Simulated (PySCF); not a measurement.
Some computed properties have been withheld. Give your best values.

C2H7GeNS.
SMILES: `C[C](=S)[GeH2][NH2]`

Conformer (atom-mapped SMILES and torsion angles): `[CH3:1][C:2](=[S:3])[GeH2:4][NH2:5]`: C1–C2–Ge4–N5 -27°, H–N5–Ge4–C2 -85°, H–N5–Ge4–C2 147°.

| property | level | value |
| --- | --- | --- |
| point group | PBE0-D3(BJ)/def2-SVP | C1 |
| rotational constants A, B, C | PBE0-D3(BJ)/def2-SVP | ? |
| dipole moment | PBE0/def2-SVPD | 2.91 D |
| HOMO energy | PBE0/def2-SVPD | -6.25 eV |
| LUMO energy | PBE0/def2-SVPD | ? |
| lowest singlet excitation | TDDFT PBE0/def2-SVPD | 2.17 eV (570 nm, f = 0.000) |
| strongest line among the 10 lowest singlet transitions | TDDFT PBE0/def2-SVPD | S7 at 6.30 eV (197 nm, f = 0.158) |
| lowest triplet excitation (Tamm–Dancoff) | TDA PBE0/def2-SVPD | 1.64 eV |
| static isotropic polarisability | PBE0/def2-SVPD | ? |
| vertical ionisation energy | ΔSCF PBE0/def2-SVPD | 8.23 eV |
| vertical electron affinity | ΔSCF PBE0/def2-SVPD | 0.58 eV |
| electronic spatial extent ⟨r²⟩ about the centre of nuclear charge | PBE0/def2-SVPD | 944 bohr² |
| 13C chemical shifts (computed TMS as zero) by class | GIAO B97-2/pcSseg-2 | ? |
| 1H chemical shifts (computed TMS as zero) by class | GIAO B97-2/pcSseg-2 | 4.81 (2 H), 3.68 (3 H), 0.40 (2 H) ppm |
| isotropic shieldings of nuclei other than C and H, by class | GIAO B97-2/pcSseg-2 | 248 (1 N), -741 (1 S), 1448 (1 Ge) ppm |

Gas-phase values; electronic properties from PySCF, density fitting. Geometry: PBE0-D3(BJ)/def2-SVP, one conformer, isolated molecule. Relativistic effects, spin–orbit coupling among them, are left out although an element past zinc is present. Atoms bound to Ge lack the heavy atom's spin–orbit term in their shielding, so their NMR values are less reliable. NMR classes are plain means over equivalent atoms (diastereotopic ones count apart unless rotation or inversion swaps them), as if these changed places fast; in this geometry the members of some classes differ.

Q: What is the LUMO energy?

A: -2.34 eV.

Q: What is the static isotropic polarisability?

A: 87.0 au.

Q: What are the 13C chemical shifts (computed TMS as zero) by class?

A: 328.5 (1 C), 50.8 (1 C) ppm.

Q: What are the rotational constants A, B, C?

A: 4.617, 1.537, 1.216 GHz.

The ΔSCF ionisation energy exceeds −ε(HOMO) by 1.98 eV with PBE0. The polarisability is 12.89 Å³ as a volume (1 au = 0.148185 Å³), or 1.18 au for each of the 74 electrons. The vertical singlet–triplet gap S1 − T1 is 0.53 eV (TDDFT singlet less Tamm–Dancoff triplet; S1: HOMO→LUMO, weight 0.99; T1: HOMO→LUMO, weight 0.99).

Wall time of the runs with 12 atoms in the input: B97-2/pcSseg-2 NMR shielding, 45 s; TDDFT PBE0/def2-SVPD, 62 s; PBE0-D3(BJ)/def2-SVP geometry optimisation, 1.7 min. They ran on one thread of Arm Neoverse V2. This isn't a like-for-like benchmark. The hosts were shared with other jobs, which can slow a run.
